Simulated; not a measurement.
Values are calculated unless marked as measured or tabulated.
Pa3+, 88 electrons, occupied as [Rn] 5f2 (the NIST ground configuration).

Level of theory: Dirac Kohn-Sham, LDA (Slater exchange, Perdew-Wang correlation), spin-unpolarised, spherical densities, point nucleus; open shells are shared between the two j in proportion to 2j + 1 (a radial shooting solver on a logarithmic mesh with Libxc functionals).

Energy parts (Ry):
total: -54573.7205
kinetic: 66560.0361
electron-nucleus: -140485.6403
Hartree: 20261.1169
exchange-correlation: -909.2332

Orbitals (lengths in bohr, moments of r in powers of bohr; <r^-3> diverges for s and p1/2; r(max) is where P^2 peaks):
orbital,occ.,eigenvalue (Ry),<r^4>,r(max),<1/r>,<r^-3>,small-component weight
1s1/2,2,-8285.696,2.075e-07,0.008278,120.6,-,1.24e-01
2s1/2,2,-1542.387,0.00002833,0.04936,30.39,-,2.92e-02
2p1/2,2,-1486.866,0.00001627,0.03532,30.28,-,2.93e-02
2p3/2,4,-1220.519,0.00003019,0.04414,22.50,33930,2.49e-02
3s1/2,2,-389.0042,0.001010,0.1393,11.06,-,1.00e-02
3p1/2,2,-363.7912,0.0008583,0.1290,10.96,-,9.96e-03
3p3/2,4,-302.6094,0.001347,0.1466,8.898,8372,8.66e-03
3d3/2,4,-262.5058,0.0008553,0.1127,8.804,1489,8.55e-03
3d5/2,6,-250.0183,0.0009737,0.1174,8.385,1153,8.23e-03
4s1/2,2,-99.50913,0.02067,0.3102,4.738,-,3.62e-03
4p1/2,2,-88.20493,0.02112,0.3062,4.625,-,3.52e-03
4p3/2,4,-72.32585,0.03194,0.3406,3.913,2193,3.01e-03
4d3/2,4,-54.26777,0.03379,0.3285,3.734,365.0,2.80e-03
4d5/2,6,-51.33977,0.03791,0.3384,3.586,275.1,2.68e-03
4f5/2,6,-27.60455,0.04152,0.2884,3.315,67.27,2.34e-03
4f7/2,8,-26.84967,0.04392,0.2927,3.260,63.04,2.29e-03
5s1/2,2,-23.20172,0.3808,0.6468,2.095,-,1.15e-03
5p1/2,2,-18.85005,0.4619,0.6664,1.982,-,1.06e-03
5p3/2,4,-15.13004,0.7075,0.7390,1.718,511.6,8.84e-04
5d3/2,4,-8.77765,1.238,0.8027,1.493,69.47,6.94e-04
5d5/2,6,-8.23030,1.408,0.8270,1.437,51.60,6.56e-04
6s1/2,2,-4.98970,9.054,1.383,0.8848,-,2.80e-04
6p1/2,2,-3.73240,14.34,1.510,0.7857,-,2.25e-04
6p3/2,4,-3.10462,23.06,1.700,0.6827,84.17,1.78e-04
5f5/2,0.857143,-1.81955,13.88,1.100,0.8994,5.254,2.78e-04
5f7/2,1.14286,-1.76399,15.31,1.122,0.8780,4.801,2.66e-04

The highest occupied level is 5f7/2 at -24.000 eV. Summed over all electrons, <r^2> = 52.28 bohr^2, which gives a Langevin (diamagnetic) susceptibility term of -41.4 x 10^-6 cm^3/mol. For comparison, the ionisation energy in NIST's Atomic Spectra Database is 30.9 eV (semi-empirical). In exact Kohn-Sham theory the highest level is minus the ionisation energy, but local and semilocal functionals leave it too shallow, through self-interaction and a potential that decays too fast; potentials with the right tail come closer. The density falls to 0.001 e/bohr^3 at r = 3.65 bohr.

Beside tabulated values, note that spin-unpolarised runs miss the spin-polarisation part of the exchange energy of open shells.

The calculation behind this took 0.31 s of wall time on one thread (processor not recorded).
